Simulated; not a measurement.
Consider the ligand exchange at a B–C bond: `BOC(F)B[SiH3]` + `OCO` → `OCOB[SiH3]` + `BOCF`.

Gas-phase electronic energies from the program, PBE0-D4/def2-TZVP geometries. CCSD(T)/CBS adds triple-zeta CCSD(T) − MP2 to the extrapolated MP2 energy (def2 sets, frozen cores). This one scheme is used for every species. DFT in def2-TZVPP. B3LYP here is the variant with VWN-RPA as its local correlation; programs differ in this. One conformer a species, not always the lowest.

```csv
level,ΔE (kJ/mol),difference from CCSD(T)/CBS
PBE-D4,-148.8,2.8
r2SCAN-D4,-152.7,-1.1
PBE0-D4,-150.7,0.9
B3LYP-D4,-153.9,-2.3
ωB97X-V,-151.5,0.1
ωB97M-V,-153.3,-1.7
B2PLYP,-155.5,-3.9
PBE,-148.3,3.3
r2SCAN,-152.8,-1.2
PBE0,-150.4,1.2
B3LYP,-153.0,-1.4
HF/def2-TZVPP,-155.3,-3.7
MP2/def2-TZVPP,-157.5,-5.9
SCS-MP2/def2-TZVPP,-156.5,-4.9
CCSD/def2-TZVPP,-153.4,-1.8
CCSD(T)/def2-TZVPP,-154.6,-3.0
HF/def2-QZVPP,-155.8,-4.2
MP2/def2-QZVPP,-155.9,-4.3
SCS-MP2/def2-QZVPP,-154.9,-3.3
HF/CBS(def2),-155.8,-4.2
MP2/CBS(def2),-154.4,-2.8
CCSD/CBS(def2),-150.4,1.2
CCSD(T)/CBS,-151.6,0
```

Largest T1 diagnostic among the species: 0.014.

CCSD(T)/CBS has its own doubt, a few kJ/mol and more with outer-core shells, so smaller differences from it don't rank the levels.

Wall-clock times of runs on species here (7 to 13 atoms): PBE-D4/def2-TZVPP single point (4 runs), 1.1 to 3.3 s each; PBE0-D4/def2-TZVP vibrational analysis (2 runs), 76 s to 2.2 min each. They ran on 2 to 4 threads of various AMD EPYC and Arm Neoverse processors. The hosts were shared, so the times are rough. The program was a development build.
